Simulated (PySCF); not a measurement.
Compound: C2H9BN (charge +1).
InChI=1S/C2H9BN/c1-3(2)4/h1-2,4H3/q+1

The closed-shell ground state was solved at several levels (PySCF, density fitting, gas phase, non-relativistic). Isolated species at its PBE0-D3(BJ)/def2-SVP geometry, gas phase.

```json
{"level": "HF/def2-SVPD", "basis functions": "152", "HOMO (eV)": "-18.08", "LUMO (eV)": "-2.75", "gap (eV)": "15.33"}
{"level": "PBE0/def2-SVP", "basis functions": "101", "HOMO (eV)": "-14.47", "LUMO (eV)": "-5.95", "gap (eV)": "8.52"}
{"level": "wB97X-D/def2-SVPD", "basis functions": "152", "HOMO (eV)": "-16.43", "LUMO (eV)": "-4.04", "gap (eV)": "12.39"}
{"level": "PBE0/aug-cc-pVDZ", "basis functions": "173", "HOMO (eV)": "-14.45", "LUMO (eV)": "-5.98", "gap (eV)": "8.47"}
{"level": "PBE0/def2-SVPD", "basis functions": "152", "HOMO (eV)": "-14.51", "LUMO (eV)": "-6.01", "gap (eV)": "8.50"}
{"level": "LC-wPBE/def2-SVPD", "basis functions": "152", "HOMO (eV)": "-17.37", "LUMO (eV)": "-3.60", "gap (eV)": "13.77"}
{"level": "PBE0/6-31G*", "basis functions": "74", "HOMO (eV)": "-14.38", "LUMO (eV)": "-5.85", "gap (eV)": "8.53"}
{"level": "BHandHLYP/def2-SVPD", "basis functions": "152", "HOMO (eV)": "-15.92", "LUMO (eV)": "-4.86", "gap (eV)": "11.06"}
{"level": "PBE0/def2-TZVP", "basis functions": "178", "HOMO (eV)": "-14.46", "LUMO (eV)": "-5.95", "gap (eV)": "8.51"}
{"level": "LDA/def2-SVPD", "basis functions": "152", "HOMO (eV)": "-13.11", "LUMO (eV)": "-7.26", "gap (eV)": "5.85"}
```

Estimate the row for KT3/pcSseg-2, a basis of 270 functions; the other rows only guide the guess.

HOMO -13.18 eV, LUMO -7.00 eV, gap 6.18 eV.

Over all these levels, which gives the widest orbital gap and which the narrowest?

HF/def2-SVPD (Hartree–Fock, all exact exchange) has the widest, 15.33 eV, and LDA/def2-SVPD (LDA) the narrowest, 5.85 eV. The two share the basis. From the narrowest to the widest the HOMO moves by -4.97 eV and the LUMO by +4.51 eV. The HOMO need not be the same orbital at Hartree–Fock and at DFT levels.

How much does the basis alone move the frontier levels among the 5 PBE0 rows?

The HOMO by 0.13 eV and the LUMO by 0.16 eV. By rising basis size (HOMO, LUMO in eV): 6-31G* -14.38, -5.85; def2-SVP -14.47, -5.95; def2-SVPD -14.51, -6.01; aug-cc-pVDZ -14.45, -5.98; def2-TZVP -14.46, -5.95.

In the def2-SVPD basis, how does the gap go with the fixed share of exact exchange?

LDA (0 %) 5.85 eV; PBE0 (25 %) 8.50 eV; BHandHLYP (50 %) 11.06 eV; HF (100 %) 15.33 eV. Each rise in the share widens the gap here.

Time and hardware: 11 timed runs behind this (inputs of 13 atoms) needed 5.7 s to 2.4 min of wall time each (median 35 s), on one thread (processor not recorded). For example: TDDFT PBE0/6-31G*, 5.7 s; TDDFT PBE0/aug-cc-pVDZ, 14 s; TDDFT PBE0/def2-TZVP, 18 s; TDDFT PBE0/def2-SVPD, 65 s; TDDFT BHandHLYP/def2-SVPD, 81 s; TDDFT LC-wPBE/def2-SVPD, 2.4 min. The times give a sense of scale, and aren't a controlled comparison.
